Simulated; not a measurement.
The numbers below are computed, except where a source is named.
Species: Zr4+. Configuration: [Kr]. Code: a radial shooting solver on a logarithmic mesh with Libxc functionals. Model: Dirac Kohn-Sham, PW91, spin-unpolarised, spherical densities, finite nucleus; Fermi nuclear charge, rms radius 4.2694 fm.

Radial electron density D(r) = 4 pi r^2 rho(r):

```
   r/bohr * D(r) (the largest magnitude, 60.5, reaches the edge; | marks zero)
 0.002461 |  *
 0.003205 |    *
 0.004207 |       *
 0.005477 |           *
 0.007132 |                *
 0.009362 |                       *
  0.01219 |                              *
    0.016 |                                      *
  0.02083 |                                           *
  0.02735 |                                             *
  0.03561 |                                          *
  0.04674 |                                      *
  0.06086 |                                       *
  0.07989 |                                              *
    0.104 |                                                      *
   0.1365 |                                                    *
   0.1778 |                                        *
   0.2315 |                                 *
   0.3039 |                                     *
   0.3957 |                                        *
   0.5194 |                            *
   0.6763 |             *
   0.8877 |        *
    1.156 |       *
    1.517 |    *
    1.976 | *
    2.593 *
    3.377 *
    4.432 *
```

D(r) has 3 maxima, at r = 0.0261, 0.115, 0.368 bohr, and minima at 0.0531, 0.235 bohr, inside which lie 2.07, 11.07 electrons.

Cost: the calculation behind this took 0.13 s of wall time on one thread (processor not recorded).
